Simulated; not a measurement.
Yb54+, configuration [He] 2s2 2p5.75 3s2 3p4 4f0.25 (fractional occupations, a model configuration). Calculated with a radial shooting solver on a logarithmic mesh with Libxc functionals: Dirac Kohn-Sham, PBEsol, spin-unpolarised, spherical densities, point nucleus; open shells fill j = l - 1/2 first.

Spin-orbit splittings of the eigenvalues, e(l+1/2) - e(l-1/2), with zeta = 2 splitting/(2l+1) and mean radii in bohr:

shell	occ.	splitting (eV)	zeta (eV)	<r> j=l-1/2	<r> j=l+1/2
2p	5.75	1073	715.2	0.06785	0.07508
3p	4	278.3	185.5	0.1875	0.1984
3d	0	66.50	26.60	0.1703	0.1738
4f	0.25	10.51	3.002	0.3141	0.3162

The run behind this needed 0.09 s (wall time) on one thread (processor not recorded).
